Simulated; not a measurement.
Program: an electronic-structure code.

Input:

```yaml
accuracy: low
crystal:
  lattice:
    - [6.415069, 0.0, 0.0]
    - [0.0, 6.415069, 0.0]
    - [0.0, 0.0, 6.415069]
  atoms:
    - { symbol: O, position: [0.90941244, 0.01470568, 0.4972756] }
    - { symbol: H, position: [1.01520735, 0.0667607, 0.58300668] }
    - { symbol: H, position: [0.98128596, -0.06886121, 0.38911977] }
    - { symbol: O, position: [0.36956682, 0.9203219, 0.95911672] }
    - { symbol: H, position: [0.47300911, 0.86382404, 0.86307411] }
    - { symbol: H, position: [0.45525129, 0.97966034, 1.072153] }
    - { symbol: O, position: [0.67567908, 0.69932436, 0.70314873] }
    - { symbol: H, position: [0.67155201, 0.62660091, 0.56764615] }
    - { symbol: H, position: [0.72225351, 0.84253004, 0.66774289] }
    - { symbol: O, position: [0.90801786, 0.41429626, -0.03053879] }
    - { symbol: H, position: [0.83952869, 0.53987256, -0.09409801] }
    - { symbol: H, position: [0.98390682, 0.45148814, 0.08828985] }
    - { symbol: O, position: [0.08411515, 0.71403378, 0.23461173] }
    - { symbol: H, position: [0.18191093, 0.8134149, 0.15965636] }
    - { symbol: H, position: [0.14025914, 0.68603971, 0.36801576] }
    - { symbol: O, position: [0.20308246, 0.49707507, 0.68421723] }
    - { symbol: H, position: [0.21866745, 0.63730133, 0.72950331] }
    - { symbol: H, position: [0.12498655, 0.42311423, 0.79155829] }
    - { symbol: S, position: [0.45848218, 0.24771344, 0.33832341] }
    - { symbol: H, position: [0.61930962, 0.15613065, 0.43028297] }
    - { symbol: H, position: [0.33992565, 0.24149596, 0.51870492] }
basis:
  ecutwfc: 420.0
kpoints:
  mp_grid: { grid: [1, 1, 1] }
hamiltonian:
  xc: pbe
  dispersion: d3bj
scf:
  occupations: { method: fermi_dirac, width: 0.02 }
  lower_state_search: "off"
  max_iter: 88
md:
  timestep: -0.5
  n_steps: 25
  ensemble: nvt_nose_hoover
  temperature: 400.0
  initial_velocities: zero
  seed: 650659
  nose_hoover: { tau: 100.0, chain_length: 1 }
  masses: [{ species: H, mass: 2.014 }]
```

Command:

```bash
$ dft run input.yaml --threads 1 --pin off --max-ram 3072MiB --backend cpu --events-out ev --progress --plain --runs-dir out
```

**Question.** What happens when this is run?

**Answer.** The input was rejected before any iteration.

```
Error: invalid value for `md.timestep`: must be finite and > 0; got -0.5 fs
```

Timing: the PBE-D3(BJ) dynamics run behind this (21 atoms in its input) lasted 0.02 s of wall time on one thread of Arm Neoverse V2. The host was shared, and the program was a development build.
